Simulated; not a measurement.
Consider the redistribution: `O=C[SiH2][SnH2][OH]` + `O[SiH2][SiH2][SiH3]` → `O[SiH2][SnH2][OH]` + `O=C[SiH2][SiH2][SiH3]`.

Calculated with an electronic-structure code (gas phase, PBE0-D4/def2-TZVP geometries, no zero-point term in ΔE). CCSD(T)/CBS is the MP2 limit (def2-TZVPP, def2-QZVPP) plus CCSD(T) − MP2 in def2-TZVPP, frozen cores. DFT in def2-TZVPP. B3LYP here is the variant with VWN-RPA as its local correlation; programs differ in this. Elements past krypton have def2 core potentials. For Sn outer-core shells are correlated without core-valence functions, which leaves a few kJ/mol of doubt a bond. One conformer a species, not always the lowest.

```csv
level,ΔE (kcal/mol)
PBE0-D4,1.7
B3LYP-D4,1.4
ωB97X-V,1.6
B3LYP,1.6
HF/def2-TZVPP,1.3
SCS-MP2/def2-TZVPP,1.6
CCSD/def2-TZVPP,1.8
CCSD(T)/def2-TZVPP,1.9
```

(1) What does CCSD(T)/CBS give? (Estimate.)

Largest T1 diagnostic among the species: 0.016.

## Answers

(1) Computed: +1.7 kcal/mol. The listed levels differ from it by 0.0, -0.3, -0.1, -0.1, -0.4, -0.1, 0.1, 0.2 kcal/mol.

CCSD(T)/CBS has its own doubt, a few kJ/mol and more with outer-core shells, so smaller differences from it don't rank the levels.

Wall-clock times of runs on species here (10 to 13 atoms): PBE0-D4/def2-TZVPP single point (4 runs), 2.1 to 5.5 s each; CCSD(T)/def2-TZVPP single point (4 runs), 2 to 5.5 min each. They ran on 4 threads of Arm Neoverse V1 or Arm Neoverse V2. The hosts were shared with other jobs. The program was a development build.
